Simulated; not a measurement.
Reactions of BF₂H₅Si₂ (`B[Si](F)(F)[SiH3]`).

Computed with an electronic-structure code on PBE0-D4/def2-TZVP structures; ΔE is electronic, products minus reactants. CBS: MP2 limit from def2 TZ/QZ plus the TZ coupled-cluster correction, frozen cores. This one scheme is used for every species, atoms too. Functionals use def2-TZVPP. Open shells (•) are unrestricted, without spin–orbit coupling. Spin–orbit coupling would lower the free atoms: a little for B, F, Si. Bonds to As are less sure, by a few kJ/mol each and by 10 to 20 or more in all where they break to atoms, as the def2 sets lack core-valence functions. Scalar relativity is left out up to krypton. One conformer a species, not always the lowest.

```tsv
reaction	CCSD(T)/CBS(def2) (kcal/mol)
`B[Si](F)(F)[SiH3]` + NH₃ → `N[Si](F)(F)[SiH3]` + BH₃	?
`B[Si](F)(F)[SiH3]` + `C1[SiH2][AsH]1` → `[SiH3][As]1C[SiH2]1` + `B[SiH](F)F`	-12.2
`B[Si](F)(F)[SiH3]` → B• + 2 F• + 5 H• + 2 Si•	815.6
`B[Si](F)(F)[SiH3]` + H₂O → `B[Si](O)(F)F` + SiH₄	-32.4
`B[Si](F)(F)[SiH3]` + H₂ → `F[SiH](F)[SiH3]` + BH₃	-10.2
```

Question: Fill in the missing values. (Best estimate.)

Answer: the program gave: `B[Si](F)(F)[SiH3]` + NH₃ → `N[Si](F)(F)[SiH3]` + BH₃: -24.0 kcal/mol.

Largest T1 diagnostic: 0.014, for B•.

Wall-clock times of runs on species here (2 to 11 atoms): PBE0-D4/def2-TZVPP single point (12 runs), 0.05 to 3.4 s each; PBE0-D4/def2-TZVP vibrational analysis (12 runs), 0.15 s to 2.7 min each. They ran on 2 to 4 threads of various AMD EPYC and Arm Neoverse processors (where recorded). Some hosts were shared with other jobs. The program was a development build.
